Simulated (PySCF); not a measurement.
Method: PBE-D3(BJ)/def2-TZVP // TPSS-D3(BJ)/def2-SVP (PySCF 2.14.0). Gas-phase values, no solvent. 

Reference species: [Pt(CO)3(C2H4)] (neutral, multiplicity 1).

- HOMO = -6.09 eV
- dipole moment = 2.64 D
- LUMO = -2.45 eV

Changed species: [Pt(CO)3(CS)] (L = CS; the reference has L = C2H4).

Task: Predict the effect on the HOMO, dipole moment and LUMO.

Result: the HOMO falls by 0.31 eV, to -6.40 eV; the dipole moment decreases by 2.02 D, to 0.62 D; the LUMO falls by 0.56 eV, to -3.01 eV.
